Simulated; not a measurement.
The numbers below are computed, except where a source is named.
All-electron atom: Hs X in [Rn] 5f13.

Code: a radial shooting solver on a logarithmic mesh with Libxc functionals. Model: Dirac Kohn-Sham, PBEsol, spin-unpolarised, spherical densities, point nucleus; open shells fill j = l - 1/2 first.

Energy parts (eV):
total: -1168332.65
kinetic: 1631873.39
electron-nucleus: -3190851.17
Hartree: 408057.50
exchange-correlation: -17412.37

Orbitals (lengths in bohr, moments of r in powers of bohr; <r^-3> diverges for s and p1/2):
| orbital | occ. | eigenvalue (eV) | <r^2> | <r> | <r^-3> | small-component weight |
|---|---|---|---|---|---|---|
| 1s1/2 | 2 | -174576.0 | 0.0001582 | 0.01045 | - | 1.90e-01 |
| 2s1/2 | 2 | -34955.18 | 0.002268 | 0.04297 | - | 4.63e-02 |
| 2p1/2 | 2 | -33829.10 | 0.001495 | 0.03383 | - | 4.65e-02 |
| 2p3/2 | 4 | -24966.84 | 0.002648 | 0.04656 | 64310 | 3.59e-02 |
| 3s1/2 | 2 | -9355.213 | 0.01493 | 0.1135 | - | 1.62e-02 |
| 3p1/2 | 2 | -8854.410 | 0.01318 | 0.1056 | - | 1.61e-02 |
| 3p3/2 | 4 | -6728.421 | 0.01917 | 0.1282 | 17170 | 1.30e-02 |
| 3d3/2 | 4 | -6009.161 | 0.01409 | 0.1095 | 3103 | 1.29e-02 |
| 3d5/2 | 6 | -5631.116 | 0.01562 | 0.1158 | 2132 | 1.22e-02 |
| 4s1/2 | 2 | -2705.312 | 0.06741 | 0.2439 | - | 6.23e-03 |
| 4p1/2 | 2 | -2471.934 | 0.06601 | 0.2403 | - | 6.12e-03 |
| 4p3/2 | 4 | -1875.039 | 0.09059 | 0.2823 | 4941 | 4.91e-03 |
| 4d3/2 | 4 | -1529.380 | 0.08660 | 0.2742 | 867.5 | 4.69e-03 |
| 4d5/2 | 6 | -1429.796 | 0.09371 | 0.2856 | 575.5 | 4.43e-03 |
| 4f5/2 | 6 | -974.9976 | 0.08147 | 0.2654 | 154.6 | 4.08e-03 |
| 4f7/2 | 8 | -946.1539 | 0.08463 | 0.2708 | 141.0 | 3.98e-03 |
| 5s1/2 | 2 | -769.5868 | 0.2647 | 0.4862 | - | 2.30e-03 |
| 5p1/2 | 2 | -669.3441 | 0.2779 | 0.4971 | - | 2.19e-03 |
| 5p3/2 | 4 | -503.0103 | 0.3791 | 0.5811 | 1369 | 1.70e-03 |
| 5d3/2 | 4 | -361.8152 | 0.4354 | 0.6198 | 214.3 | 1.47e-03 |
| 5d5/2 | 6 | -337.7871 | 0.4723 | 0.6457 | 139.2 | 1.37e-03 |
| 6s1/2 | 2 | -230.5529 | 1.105 | 0.9975 | - | 6.71e-04 |
| 6p1/2 | 2 | -195.6740 | 1.263 | 1.065 | - | 5.88e-04 |
| 5f5/2 | 6 | -173.7235 | 0.6845 | 0.7678 | 26.39 | 9.55e-04 |
| 5f7/2 | 7 | -168.9711 | 0.7145 | 0.7846 | 23.66 | 9.19e-04 |
| 6p3/2 | 4 | -160.0431 | 1.734 | 1.250 | 289.1 | 4.39e-04 |

The highest occupied level is 6p3/2 at -160.04 eV. For comparison, the ionisation energy in NIST's Atomic Spectra Database is 174 eV (theoretical). In exact Kohn-Sham theory the highest level is minus the ionisation energy, but local and semilocal functionals leave it too shallow, through self-interaction and a potential that decays too fast; potentials with the right tail come closer. Summed over all electrons, <r^2> = 30.96 bohr^2, which gives a Langevin (diamagnetic) susceptibility term of -24.5 x 10^-6 cm^3/mol. The density falls to 0.001 e/bohr^3 at r = 2.54 bohr.

Beside tabulated values, note that spin-unpolarised runs miss the spin-polarisation part of the exchange energy of open shells.

Cost: the run behind this took 0.27 s of wall time on one thread (processor not recorded).
